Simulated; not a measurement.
Species: Be2+. Configuration: 1s1.75 2s0.25 (fractional occupations, a model configuration).

Calculated with a radial shooting solver on a logarithmic mesh with Libxc functionals: scalar-relativistic Kohn-Sham, LDA (Slater exchange, Perdew-Wang correlation), spin-polarised, spherical densities, finite nucleus; open shells are filled with parallel spins first; Fermi nuclear charge, rms radius 2.519 fm.

Energy parts (hartree):
| part | energy |
|---|---|
| total | -12.42157 |
| kinetic | 12.33768 |
| electron-nucleus | -26.71939 |
| Hartree | 3.79988 |
| exchange-correlation | -1.83973 |

Orbitals (lengths in bohr, moments of r in powers of bohr; <r^-3> diverges for s and p1/2):
orbital	occ.	eigenvalue (hartree)	<r^4>	<r^-3>
1s up	1	-5.18195	0.1379	-
1s down	0.75	-5.06696	0.1424	-
2s up	0.25	-0.89287	35.51	-
2s down	0	-0.83883	39.36	-

The highest occupied level is 2s up at -24.296 eV. The spin density at the nucleus is 4.995 e/bohr^3 (1s 4.660, 2s 0.336). The electron density at the nucleus is 31.21 e/bohr^3 (large components only). Summed over all electrons, <r^2> = 1.551 bohr^2, which gives a Langevin (diamagnetic) susceptibility term of -1.23 x 10^-6 cm^3/mol. The density falls to 0.001 e/bohr^3 at r = 2.53 bohr. Spin moment in Bohr magnetons: 0.5.

Timing: the calculation behind this took 0.05 s on one thread (processor not recorded).
